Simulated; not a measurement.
The californium ion Cf+, 97 electrons, occupied as [Rn] 5f10 7s1.

Calculated with a radial shooting solver on a logarithmic mesh with Libxc functionals: Dirac Kohn-Sham, BLYP, spin-unpolarised, spherical densities, finite nucleus; open shells fill j = l - 1/2 first; Fermi nuclear charge, rms radius 5.84 fm (estimated from 0.836 A^(1/3) + 0.57 fm).

Energy parts (hartree):
total: -33076.8159
kinetic: 41984.9167
electron-nucleus: -86727.9098
Hartree: 12206.7250
exchange-correlation: -540.5478

Orbitals (lengths in bohr, moments of r in powers of bohr; r(max) is where P^2 peaks):
orbital  occ.  eigenvalue (hartree)   <1/r>      <r>    r(max)
1s1/2       2             -4965.689   137.8  0.01240  0.007213
2s1/2       2             -950.5882   35.37  0.05116   0.04398
2p1/2       2             -920.0090   35.41  0.04100   0.03075
2p3/2       4             -726.4493   24.53  0.05208   0.04049
3s1/2       2             -244.8578   12.77   0.1336    0.1246
3p1/2       2             -230.5883   12.70   0.1249    0.1148
3p3/2       4             -185.2559   9.809   0.1448    0.1340
3d3/2       4             -162.6485   9.713   0.1244    0.1025
3d5/2       6             -153.8035   9.172   0.1301    0.1075
4s1/2       2             -64.74289   5.481   0.2887    0.2764
4p1/2       2             -58.12414   5.377   0.2858    0.2716
4p3/2       4             -45.93265   4.387   0.3240    0.3081
4d3/2       4             -35.42364   4.213   0.3183    0.2949
4d5/2       6             -33.23550   4.022   0.3293    0.3050
4f5/2       6             -19.38838   3.778   0.3132    0.2556
4f7/2       8             -18.78874   3.706   0.3185    0.2600
5s1/2       2             -14.89650   2.478   0.5901    0.5648
5p1/2       2             -12.19287   2.368   0.6088    0.5770
5p3/2       4              -9.09230   1.990   0.6896    0.6504
5d3/2       4              -5.12371   1.770   0.7582    0.6915
5d5/2       6              -4.66327   1.694   0.7863    0.7148
5f5/2       6              -0.40720   1.150    1.180    0.8647
5f7/2       4              -0.34810   1.109    1.230    0.8833
6s1/2       2              -2.28259   1.029    1.307     1.190
6p1/2       2              -1.48887  0.9089    1.462     1.292
6p3/2       4              -1.01551  0.7411    1.741     1.510
6d3/2       0              -0.25011  0.4367    2.946     2.204
6d5/2       0              -0.22892  0.4063    3.151     2.363
7s1/2       1              -0.34538  0.3489    3.584     3.117
7p1/2       0              -0.21943  0.2773    4.469     3.847
7p3/2       0              -0.18032  0.2383    5.188     4.535

The highest occupied level is 7s1/2 at -9.398 eV. The electron density at the nucleus is 1.028e+07 e/bohr^3. The density falls to 0.001 e/bohr^3 at r = 4.43 bohr. For comparison, the ionisation energy in NIST's Atomic Spectra Database is 12.0 eV (semi-empirical). In exact Kohn-Sham theory the highest level is minus the ionisation energy, but local and semilocal functionals leave it too shallow, through self-interaction and a potential that decays too fast; potentials with the right tail come closer.

Beside tabulated values, note that spin-unpolarised runs miss the spin-polarisation part of the exchange energy of open shells.

Time and hardware: the calculation behind this needed 0.27 s of wall time on one thread (processor not recorded).
